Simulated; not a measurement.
Reactions of C4H12N2O2W, SMILES `C[N]=[W](=[N]C)([O]C)[O]C`.

Computed with an electronic-structure code on PBE0-D4/def2-TZVP structures; ΔE is electronic, products minus reactants. CCSD(T)/CBS is the MP2 limit (def2-TZVPP, def2-QZVPP) plus CCSD(T) − MP2 in def2-TZVPP, frozen cores. This one scheme is used for every species. Functionals use def2-TZVPP. Triplets are unrestricted, without spin–orbit coupling. def2 core potentials past Kr. For W outer-core shells are correlated without core-valence functions, which leaves a few kJ/mol of doubt a bond. Each species was taken in one conformer, which may not be the lowest.

```tsv
reaction	CCSD(T)/CBS(def2) (kJ/mol)
`C[N]=[W](=[N]C)([O]C)[O]C` → `[CH2]` (triplet) + `C[N]=[W]([OH])(=[N]C)[O]C`	384
`C[N]=[W](=[N]C)([O]C)[O]C` + `N=CS` → `C/N=C/S` + `C[N]=[W]([OH])(=[N]C)[O]C`	-29
`C[N]=[W](=[N]C)([O]C)[O]C` + H₂O → `C[N]=[W]([OH])(=[N]C)[O]C` + CH₃OH	?
`C[N]=[W](=[N]C)([O]C)[O]C` + `CC(N)F` → `CNC(C)F` + `C[N]=[W]([OH])(=[N]C)[O]C`	-22
```

Task: Fill in the missing values. (Estimate.)

Result: Computed: `C[N]=[W](=[N]C)([O]C)[O]C` + H₂O → `C[N]=[W]([OH])(=[N]C)[O]C` + CH₃OH: +9.6 kJ/mol.

Largest T1 diagnostic: 0.018, for `C[N]=[W]([OH])(=[N]C)[O]C`.

Wall-clock times of runs on species here: CCSD(T)/def2-TZVPP single point (9 runs), 0.3 s to 4.2 min each. They ran on 2 to 4 threads of various AMD EPYC and Arm Neoverse processors (where recorded), plus one NVIDIA H100 GPU for 2 of the runs. Some shared hosts and GPUs; development build.
